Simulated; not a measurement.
Polarisabilities and homonuclear dispersion coefficients (atomic units). Level of theory: scalar-relativistic Kohn-Sham, PBE, spin-polarised, spherical densities, finite nucleus; open shells are filled with parallel spins first (spin-orbit coupling, left out, can overturn this in heavy ions); Fermi nuclear charge, rms radius of each element as measured or else 0.836 A^(1/3) + 0.57 fm (a radial shooting solver on a logarithmic mesh with Libxc functionals). Response by self-consistent Sternheimer equations with the Hartree and adiabatic LDA kernel, the relativistic mass of each level held fixed and spin-orbit coupling left out. For heavy and open-shell atoms this level of theory can miss by tens of per cent. "Uncoupled" leaves out the induced potential. Quadrupole and octupole values are given only where no p, d or f shell is open.

species,configuration,alpha1 (bohr^3),"alpha1, uncoupled",alpha2 (bohr^5),alpha3 (bohr^7),C6,C8,recommended alpha1
Rb+,[Kr],9.471,14.84,38.74,340.8,57.56,1284,-
Tl,[Hg] 6p1,89.82,116.6,-,-,911.7,-,50 +/- 2
O,[He] 2s2 2p4,6.102,7.237,-,-,18.36,-,5.3 +/- 0.2
Ag+,[Kr] 4d10,10.82,16.91,74.02,481.6,64.66,1497,-
Hf2+,[Xe] 4f14 5d2,15.91,21.99,-,-,82.64,-,-
Cd+,[Kr] 4d10 5s1,21.99,34.75,111.8,1226,131.0,3761,-
Ge+,[Ar] 3d10 4s2 4p1,18.73,29.37,-,-,107.6,-,-
Sr3+,[Ar] 3d10 4s2 4p5,4.510,7.153,-,-,18.75,-,-
Rn,[Rn],36.01,60.58,313.9,5972,444.7,19940,35 +/- 2

Recommended values: Schwerdtfeger and Nagle, table of static dipole polarisabilities (2023 update), measured or computed.

Time and hardware: 9 timed runs behind this took 0.24 to 1.7 s of wall time each (median 0.81 s), on one thread (processor not recorded).
